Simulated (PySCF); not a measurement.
C2H10O3Si2.
SMILES with atom numbers: `[CH3:1][O:2][SiH2:3][O:4][CH2:5][O:6][SiH3:7]` (hydrogens: H8, H9, H10 on C1; H11, H12 on Si3; H13, H14 on C5; H15, H16, H17 on Si7)

Cartesian coordinates in Å at the PBE0-D3(BJ)/def2-SVP level; atoms count from 1:
```
atom  x, y, z in Å
C1    -3.376    0.740    0.650
O2    -2.104    0.159    0.679
Si3   -0.853    0.445   -0.362
O4     0.563    0.027    0.394
C5     1.079   -1.265    0.550
O6     2.449   -1.249    0.381
Si7    3.232   -0.101   -0.558
H8    -3.854    0.600    1.632
H9    -3.335    1.826    0.445
H10   -4.024    0.272   -0.113
H11   -0.763    1.896   -0.677
H12   -0.994   -0.392   -1.591
H13    0.612   -1.954   -0.186
H14    0.857   -1.629    1.568
H15    2.603    0.015   -1.911
H16    4.618   -0.625   -0.698
H17    3.275    1.245    0.081
```

Linear response at wB97X-D/def2-SVPD (PySCF, frozen core in the response, non-relativistic).

Static isotropic polarisability: 88.37 au (13.09 Å³), principal values 77.4, 81.9, 105.8 au.

What is the polarisability at 1064 nm and at the sodium D line?

89.06 au at 1064 nm (+0.8 %), 90.69 au at 589.3 nm (+2.6 %). The rise at 589.3 nm is 3.34 times that at 1064 nm; a pure ω² law gives 3.26. The lowest singlet lies at 167 nm, shorter than both wavelengths.

What is the isotropic C6 coefficient between two such molecules, C6 = (3/π)∫α(iω)² dω?

3186 au (Eh·bohr⁶) by a ten-point quadrature over imaginary frequencies, which is 1900 eV·Å⁶ or 184 J·nm⁶/mol.

Which effective excitation energy ω̄ makes London's formula C6 = (3/4)α²ω̄ exact here?

ω̄ = 4·C6/(3α²) = 0.544 Eh = 14.8 eV. A one-pole form α(ω) = α/(1 − ω²/ω̄²) fitted to the 1064 nm value gives 13.2 eV.

What n − 1 at the D line would an ideal gas of it have at 273.15 K and 1 atm (2.6868 × 10¹⁹ cm⁻³), by n − 1 = 2π·N·α′?

22.69 × 10⁻⁴, a formal value whether or not that pressure can be reached.

How many electrons N does the Slater–Kirkwood formula C6 = (3/4)·√N·α^(3/2) need to give this C6?

N = (4·C6/3)²/α³ = 26.1; the species has 74 electrons in all.

What three-body coefficient follows from the one-pole estimate C9 = (3/4)·α·C6?

211000 au. This is an estimate from the two numbers above, not a computed integral.

What molar refraction at the D line follows from R = (4π/3)·N_A·α′, with α′ the polarisability volume?

α′ = 13.44 Å³ gives R = 33.90 cm³/mol, for isolated, non-vibrating species.

How anisotropic is the static polarisability, by Δα² = ½[(α1 − α2)² + (α2 − α3)² + (α3 − α1)²]?

Δα = 26.4 au, or 0.30 of the isotropic value.

The lowest 6 singlets have (eV, f): 7.41, 0.003; 7.59, 0.006; 7.90, 0.009; 7.92, 0.025; 8.17, 0.012; 8.35, 0.009. What share of the static polarisability do they carry in the sum over states α = Σ f/ω²?

0.75 au, 0.8 % of α; the largest term, 0.29 au, is that of the state at 7.92 eV. Their oscillator strengths add up to 0.06. Higher states carry the rest.

One conformer stands for the species.

The pairwise dispersion term of wB97X-D wasn't added to the energies; at a given geometry it leaves orbitals and properties as they are.

Timing: the TDDFT wB97X-D/def2-SVPD run behind this (17 atoms in its input) took 2.1 min (wall time) on one thread (processor not recorded).
